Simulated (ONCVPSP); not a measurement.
**A failed generation for Md (Z = 101)**

Input:

```
# ATOM AND REFERENCE CONFIGURATION
# atsym  z   nc   nv     iexc    psfile
  Md 101.00   13    5        4      upf
#
#   n    l    f
    1    0    2.00
    2    0    2.00
    2    1    6.00
    3    0    2.00
    3    1    6.00
    3    2   10.00
    4    0    2.00
    4    1    6.00
    4    2   10.00
    4    3   14.00
    5    0    2.00
    5    1    6.00
    5    2   10.00
    5    3   13.00
    6    0    2.00
    6    1    6.00
    7    0    1.00
    7    1    1.00
#
# PSEUDOPOTENTIAL AND OPTIMIZATION
# lmax
    3
#
#   l,   rc,      ep,       ncon, nbas, qcut
    0    2.10    0.00    4    9    9.30
    1    2.70    0.00    4    7    7.60
    2    1.50    0.36    4    7    9.00
    3    1.50    0.00    5    9   13.40
#
# LOCAL POTENTIAL
# lloc, lpopt,  rc(5),   dvloc0
    2    5    1.50    0.00
#
# VANDERBILT-KLEINMAN-BYLANDER PROJECTORs
# l, nproj, debl
    0    3    1.80
    1    2    0.80
    2    0    0.50
    3    2    1.30
#
# MODEL CORE CHARGE
# icmod, fcfact, rcfact
    3    5.75    1.70
#
# LOG DERIVATIVE ANALYSIS
# epsh1, epsh2, depsh
   -4.00    5.00    0.02
#
# OUTPUT GRID
# rlmax, drl
    6.00    0.01
#
# TEST CONFIGURATIONS
# ncnf
    4
# nvcnf
#   n    l    f
    5
    5    3   13.00
    6    0    2.00
    6    1    6.00
    7    0    2.00
    7    1    0.00
#
    5
    5    3   13.00
    6    0    2.00
    6    1    6.00
    7    0    1.00
    7    1    0.00
#
    5
    5    3   13.00
    6    0    2.00
    6    1    6.00
    7    0    0.00
    7    1    0.00
#
    6
    5    3   13.00
    6    0    2.00
    6    1    6.00
    7    0    0.00
    7    1    0.00
    6    2    1.00
#
```

```bash
oncvpsp.x < Md.dat > Md.out
```

End of the output:

```
and semi-local pseudopoentials for all angular momenta

   Wellstate for l =  0  n =  8
     eigenvalue =   1.6053
     asymptotic potential =   2.1053
     half-point radius =  3.4275

Calculating optimized projector #   1

 for l=   0

    Fraction of norm inside rc  0.972668
    Optimizing pswf for qcut=   9.31 a_B^-1,  ecut=  43.31 Ha
    Residual kinetic energy error=  2.01D-09 Ha
 ERROR pspot:  first pseudo wave function has node,          program will stop
 ERROR pspot: try changing psp parameters for this l
```

Task: Why did it fail, and what change makes it run?

Result: The run stopped because the optimised pseudo-wave of the first projector has a node, so the radial equation cannot be inverted for a potential. A run that differs only in the following succeeds: s: qcut 7.4; p: qcut 6.1; d: qcut 7.2; f: qcut 10.7. The answer isn't unique; the calculation gave this one.

Cost: of two timed runs behind this (1 unconverged or failed), the shorter lasted 0.33 s of wall time and the longer 6.7 s, on one thread (processor not recorded).
